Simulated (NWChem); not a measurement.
System: BH5S; SMILES of its parts B.S

Input file for NWChem:

```
start job
memory heap 200 mb stack 900 mb global 1100 mb
geometry units angstroms
  B     -1.248287    -0.716568    -0.074395
  H     -1.306065    -1.270147     0.967765
  H     -2.045632     0.143088    -0.224860
  H     -1.073438    -1.416877    -1.012670
  S      0.498126     0.323122     0.073623
  H      1.340288    -0.706120    -0.062241
  H      0.626211     0.658406    -1.213760
end
basis spherical
  * library 6-31g*
end
dft
  xc b3lyp
  iterations 150
end
driver
  maxiter 120
end
task dft optimize
task dft freq
```

Excerpt of the output:

```
             Northwest Computational Chemistry Package (NWChem) 7.3.0
             --------------------------------------------------------

 C1  symmetry detected

                             Geometry "geometry" -> ""
                             -------------------------

 Output coordinates in angstroms (scale by  1.889725989 to convert to a.u.)

  No.       Tag          Charge          X              Y              Z
 ---- ---------------- ---------- -------------- -------------- --------------
    1 B                    5.0000    -0.00000991    -1.39650414     0.01964746
    2 H                    1.0000     0.99352592    -1.67333662     0.59595972
    3 H                    1.0000    -0.99808323    -1.67279539     0.58966501
    4 H                    1.0000     0.00359559    -1.63088520    -1.14070479
    5 S                   16.0000    -0.00029207     0.64004814     0.09229523
    6 H                    1.0000     0.96432491     0.85912259    -0.80690187
    7 H                    1.0000    -0.95864050     0.85964507    -0.81297909

 Effective nuclear repulsion energy (a.u.)      54.2034322306

                                Z-matrix (autoz)
                                --------

 Units are Angstrom for bonds and degrees for angles

[...]

      ----------------------
      Optimization converged
      ----------------------

  Step       Energy      Delta E   Gmax     Grms     Xrms     Xmax
  ---- ---------------- -------- -------- -------- -------- --------
@    4    -426.01422752 -1.4D-06  0.00041  0.00010  0.00059  0.00138
                                     ok       ok       ok       ok

                                Z-matrix (autoz)
                                --------

 Units are Angstrom for bonds and degrees for angles

[...]

 Rotational Constants
 --------------------
 A=   2.232480 cm-1  (  3.211969 K)
 B=   0.340474 cm-1  (  0.489855 K)
 C=   0.337102 cm-1  (  0.485003 K)

 Temperature                      =   298.15K
 frequency scaling parameter      =   1.0000

 Zero-Point correction to Energy  =   30.328 kcal/mol  (  0.048330 au)
 Thermal correction to Energy     =   33.063 kcal/mol  (  0.052690 au)
 Thermal correction to Enthalpy   =   33.656 kcal/mol  (  0.053634 au)

 Total Entropy                    =   63.798 cal/mol-K
   - Translational                =   37.515 cal/mol-K (mol. weight =  48.0205)
   - Rotational                   =   21.361 cal/mol-K (symmetry #  =        1)
   - Vibrational                  =    4.922 cal/mol-K

 Cv (constant volume heat capacity) =   13.726 cal/mol-K
   - Translational                  =    2.979 cal/mol-K
   - Rotational                     =    2.979 cal/mol-K
   - Vibrational                    =    7.767 cal/mol-K

[normal modes left out]

 ----------------------------------------------------------------------------
 Normal Eigenvalue ||           Projected Infra Red Intensities
  Mode   [cm**-1]  || [atomic units] [(debye/angs)**2] [(KM/mol)] [arbitrary]
 ------ ---------- || -------------- ----------------- ---------- -----------
    1       -0.000 ||    0.012251           0.283        11.943       4.090
    2       -0.000 ||    0.008958           0.207         8.732       2.990
    3       -0.000 ||    0.005911           0.136         5.763       1.973
    4       -0.000 ||    0.003315           0.076         3.232       1.107
    5       -0.000 ||    0.000014           0.000         0.013       0.005
    6        0.000 ||    0.003972           0.092         3.872       1.326
    7      229.969 ||    0.010092           0.233         9.838       3.369
    8      327.284 ||    0.016716           0.386        16.295       5.580
    9      471.202 ||    0.002459           0.057         2.397       0.821
   10      532.555 ||    0.000246           0.006         0.240       0.082
   11      870.563 ||    0.004033           0.093         3.931       1.346
   12      936.507 ||    0.001504           0.035         1.466       0.502
   13     1124.567 ||    0.195511           4.511       190.594      65.269
   14     1179.312 ||    0.010719           0.247        10.449       3.578
   15     1182.331 ||    0.004872           0.112         4.749       1.626
   16     1260.557 ||    0.003755           0.087         3.661       1.254
   17     2521.098 ||    0.046361           1.070        45.195      15.477
   18     2598.906 ||    0.130638           3.014       127.353      43.612
   19     2623.380 ||    0.147361           3.400       143.655      49.194
   20     2675.111 ||    0.010403           0.240        10.142       3.473
   21     2691.224 ||    0.009961           0.230         9.710       3.325
 ----------------------------------------------------------------------------
```

Level: B3LYP/6-31G* (spherical d).
